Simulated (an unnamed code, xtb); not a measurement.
System: HS₂ (charge 0, doublet). It need not be the lowest isomer of its formula. SMILES: [S]S

Atoms: S1, S2, H3. Bonds: S1-S2, S2-H3.

Optimised bond lengths (Å) and angles (degrees) at several levels: GFN-FF with xtb; GFN2-xTB with xtb; SVWN5/def2-TZVP with the unnamed code; B3LYP-D3(BJ)/def2-TZVP with the unnamed code; PBE0/def2-TZVP with the unnamed code; wB97X-V/def2-TZVP with the unnamed code; MP2/def2-TZVP with the unnamed code.

| coordinate | GFN-FF | GFN2-xTB | SVWN5/def2-TZVP | B3LYP-D3(BJ)/def2-TZVP | PBE0/def2-TZVP | wB97X-V/def2-TZVP | MP2/def2-TZVP |
|---|---|---|---|---|---|---|---|
| S1-S2 | 1.976 | 1.956 | 1.954 | 1.978 | 1.957 | 1.955 | 1.956 |
| S2-H3 | 1.344 | 1.357 | 1.375 | 1.356 | 1.355 | 1.349 | 1.347 |
| S1-S2-H3 | 87.6 | 101.4 | 102.8 | 102.0 | 102.0 | 101.6 | 101.8 |
